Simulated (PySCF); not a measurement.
# butyltin and kin on the adamantane-like cage (RSn)4O6: computed trends

3 gas-phase species were relaxed and their properties computed with ωB97X-D3(BJ)/def2-SVP // PBE0-D3(BJ)/def2-SVP (PySCF). The level after // gave the geometry. 

Orbital energies are measured against the vacuum level. In the def2 sets, heavy atoms carry core potentials.

A: (HSn)4O6 (14 atoms, charge 0, multiplicity 1)
B: (CH3Sn)4O6 (26 atoms, charge 0, multiplicity 1)
C: (CH2=CHSn)4O6 (30 atoms, charge 0, multiplicity 1)

```csv
species,HOMO (eV),LUMO (eV),HOMO–LUMO gap (eV),dipole moment (D)
A,-10.75,0.31,11.06,0.00
B,-10.15,0.72,10.87,0.02
C,-10.26,0.59,10.85,0.59
```

The HOMO runs from -10.75 eV (A) to -10.15 eV (B), a spread of 0.60 eV. The LUMO runs from 0.31 eV (A) to 0.72 eV (B), a spread of 0.41 eV. The HOMO–LUMO gap runs from 10.85 eV (C) to 11.06 eV (A), a spread of 0.21 eV. The dipole moment runs from 0.00 D (A) to 0.59 D (C), a spread of 0.59 D.

PBE-D3(BJ)/def2-SVP // PBE0-D3(BJ)/def2-SVP (PySCF) minus the first level at the same geometries, species by species (eV):

| species | HOMO–LUMO gap |
|---|---|
| A | -7.15 |
| B | -7.02 |
| C | -7.04 |

The mean shift of the HOMO–LUMO gap is -7.07 eV.

Limits: lone species in the gas phase, one start for each with no search for lower structures at the DFT level, no frequency check at the DFT level, no zero-point, thermal or spin–orbit terms unless named. Members left out of the table because their bonds changed, their electronic state was unstable or doubtful, or their runs didn't finish: 2.

Codes: PySCF.
